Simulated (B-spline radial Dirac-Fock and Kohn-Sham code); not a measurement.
**Scattering functions of Rn⁴⁵⁺**

System: radon as Rn⁴⁵⁺ in the configuration [Kr] 4d5.

Input of the calculation (task.json; shells as n, l, electrons):

```json
{"items": [{
  "Z": 86,
  "q": 45,
  "cfg": [[1, 0, 2], [2, 0, 2], [2, 1, 6], [3, 0, 2], [3, 1, 6], [3, 2, 10], [4, 0, 2], [4, 1, 6], [4, 2, 5]],
  "A": 222,
  "rrms": 5.6915,
  "do": ["scatter"],
  "s": [0.0, 0.05, 0.1, 0.15, 0.2, 0.25, 0.3, 0.35, 0.4, 0.45, 0.5, 0.6, 0.7, 0.8, 0.9, 1.0, 1.1, 1.2, 1.4, 1.6, 1.8, 2.0, 2.5, 3.0, 3.5, 4.0, 5.0, 6.0],
  "pz": [0, 0.1, 0.2, 0.3, 0.4, 0.5, 0.6, 0.8, 1.0, 1.2, 1.4, 1.6, 1.8, 2.0, 2.5, 3.0, 4.0, 5.0, 7.0, 10.0, 15.0, 20.0, 30.0, 40.0, 60.0, 100.0],
  "hv_scatter": [1000, 2000, 8047.8, 10000, 20000, 50000, 100000, 500000]
}]}
```

Command: `python xray_run.py task.json out`

These are calculated numbers from an atomic code on a B-spline grid; the model is Dirac-Fock densities. f₀ is the Fourier transform of the spherical electron density, S the Waller-Hartree incoherent function, and s = sin θ/λ.

```tsv
s (Å⁻¹)	f₀	S
0	41.000	0.000
0.05	40.959	0.036
0.1	40.835	0.144
0.15	40.631	0.321
0.2	40.348	0.565
0.25	39.989	0.873
0.3	39.558	1.239
0.35	39.059	1.658
0.4	38.496	2.125
0.45	37.875	2.633
0.5	37.201	3.175
0.6	35.721	4.340
0.7	34.106	5.572
0.8	32.407	6.831
0.9	30.671	8.085
1	28.943	9.314
1.1	27.261	10.504
1.2	25.654	11.649
1.4	22.745	13.797
1.6	20.303	15.761
1.8	18.314	17.548
2	16.703	19.161
2.5	13.708	22.488
3	11.355	25.056
3.5	9.314	27.166
4	7.662	28.960
5	5.646	31.799
6	4.716	33.872
```

f₀ starts at the number of electrons, 41, and has fallen to half at s ≈ 1.58 Å⁻¹. The sum of ⟨r²⟩ over the electrons is 2.241 bohr².
